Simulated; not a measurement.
`C[CH2][GeH]([F])[Cl]` + H₂ → `C[CH2][GeH2][Cl]` + H–F  (hydrogenolysis of a Ge–F bond)

Program: an electronic-structure code. Geometries: PBE0-D4/def2-TZVP. ΔE: electronic, gas phase. CCSD(T)/CBS is the MP2 limit (def2-TZVPP, def2-QZVPP) plus CCSD(T) − MP2 in def2-TZVPP, frozen cores. This one scheme is used for every species. DFT in def2-TZVPP. For Ge outer-core shells are correlated without core-valence functions, which leaves a few kJ/mol of doubt a bond. Scalar relativity is left out up to krypton. Each species was taken in one conformer, which may not be the lowest.

```
  level  ΔE (kcal/mol)
PBE0-D4           10.8
   PBE0           10.6
```

Q: What does CCSD(T)/CBS give? (An estimate is asked.)

A: the program gave: +11.1 kcal/mol. The listed levels differ from it by -0.3, -0.5 kcal/mol.

Largest T1 diagnostic among the species: 0.010.

From PBE to PBE0 (25 % exact exchange), in def2-TZVPP and without D4, ΔE moves by −1.4 kcal/mol.

CCSD(T)/CBS has its own doubt, a few kJ/mol and more with outer-core shells, so smaller differences from it don't rank the levels.

Wall-clock times of runs on species here: MP2/def2-QZVPP single point (2 runs), 3.7 to 21 s each. They ran on 2 to 4 threads of AMD EPYC 7R13 (where recorded), plus one NVIDIA H100 GPU for one of the runs. Some shared hosts and GPUs; development build.
